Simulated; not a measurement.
```yaml
crystal:
  periodic: [false, false, false]
  atoms:
    - {symbol: K, position_ang: [0.562536, 5.531291, 0.625897]}
    - {symbol: K, position_ang: [1.934373, 1.966178, 0.156000]}
    - {symbol: K, position_ang: [-0.403879, -2.512507, -0.354922]}
    - {symbol: K, position_ang: [-4.089250, -3.401724, -0.442870]}
    - {symbol: K, position_ang: [-2.583807, -7.018525, -1.281486]}
    - {symbol: K, position_ang: [4.157399, 6.469575, 0.468886]}
    - {symbol: K, position_ang: [-1.743141, 1.018189, 0.198034]}
    - {symbol: H, position_ang: [0.651936, -0.230935, -0.072938]}
    - {symbol: H, position_ang: [0.376875, -5.382783, -0.079029]}
    - {symbol: H, position_ang: [-2.824591, -1.287021, -0.091862]}
    - {symbol: H, position_ang: [1.107039, -5.528606, 0.108824]}
    - {symbol: H, position_ang: [3.097757, 4.220430, 0.322546]}
    - {symbol: H, position_ang: [-1.807795, -4.653839, -0.719584]}
    - {symbol: H, position_ang: [2.017782, 7.609536, 0.733180]}
    - {symbol: H, position_ang: [-0.453234, 3.200740, 0.429333]}
basis:
  gaussian: {orbitals: def2-TZVP, initial_orbitals: start.molden}
magnetization: {spin_polarized: true, initial_magnetization: 1}
hamiltonian: {xc: hse06, dispersion: d4}
scf: {omitted_lower_state_checks: [starts]}
output: {orbitals: {seedname: orbitals}}
```

The file start.molden holds the orbitals of an earlier run on this structure, at another level or in another basis.

```sh
$ dft run in.yaml --threads 4 --pin off --events-out ev --progress --plain --max-ram 4787MiB
```

(1) Does this run fit into the memory that it is given?

Answers

(1) No. It has 279 basis functions, and the program plans for 6 GiB where 5 GiB are given.

Run time: the run behind this (15 atoms in its input) lasted 2.8 s of wall time on 4 threads of Arm Neoverse V1. The host was shared, and the program was a development build.
